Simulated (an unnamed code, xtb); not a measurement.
GFN2-xTB against PBE0-D3(BJ) for C4H3N, multiplicity 1. Each level is taken at its own relaxed geometries (xtb for GFN2-xTB; the unnamed code for the rest; where no basis is named, def2-TZVP; DFT functionals carry a dispersion term only where D3 is named).

The structure compared is the lowest at PBE0-D3(BJ) among those that both levels reach and that pass the checks made (modes over 15 cm⁻¹, clear bonding, no singlet with degenerate open orbitals and, where defined, T1 under 0.022 for singlets or 0.03 for open shells and <S²> within 0.1 of the pure value). Its geometry at PBE0-D3(BJ):

```xyz
8

C     -0.0723     0.0050    -0.0046
C      1.1272    -0.0787     0.0722
C      2.4877    -0.1737     0.1594
N      3.6378    -0.2540     0.2331
C     -1.5083     0.1053    -0.0966
H     -1.8060     0.4585    -1.0868
H     -1.9731    -0.8685     0.0751
H     -1.8929     0.8060     0.6483
```
Charge 0, spin multiplicity 1.

```csv
quantity,GFN2-xTB,PBE0-D3(BJ),GFN2-xTB − PBE0-D3(BJ)
C1=CC12C=N2 (Cs) above CC#CC#N (C3v) (kcal/mol),64.7,67.7,-3.0
"five-membered ring from c1[nH]c2cc1-2 by opening of its bridging C–C bond (bonds: 3 C–C, 2 C–H, 2 C–N, 1 H–N) (Cs) above CC#CC#N (C3v) (kcal/mol)",51.2,73.5,-22.3
C=C=C=C=N (Cs) above CC#CC#N (C3v) (kcal/mol),18.9,25.0,-6.1
shortest C–C bond (Å),1.208,1.205,+0.003
longest C–C bond (Å),1.436,1.442,-0.007
mean C–H bond (Å),1.090,1.093,-0.003
mean N–C bond (Å),1.149,1.155,-0.006
highest mode (cm⁻¹),3010,3127,-118
harmonic zero-point energy (kcal/mol),33.93,34.92,-1.00
```

Energy differences are electronic, without zero-point terms. The ab initio and DFT runs are restricted. Only some starts were tried; other isomers or loose complexes may lie lower. Modes are matched by rank, not by symmetry. 

PBE0-D3(BJ) is itself an approximate functional, so these are differences between two approximations. Differences are taken before rounding.
Bonds are judged by distance (1.2 times the sum of covalent radii, 1.32 for bridging hydrogen, 1.5 where pieces are held stiffly; atoms across a flat four-ring of two O, N, S or halogen bridges, and doubly bridged s-block atoms, are not joined).
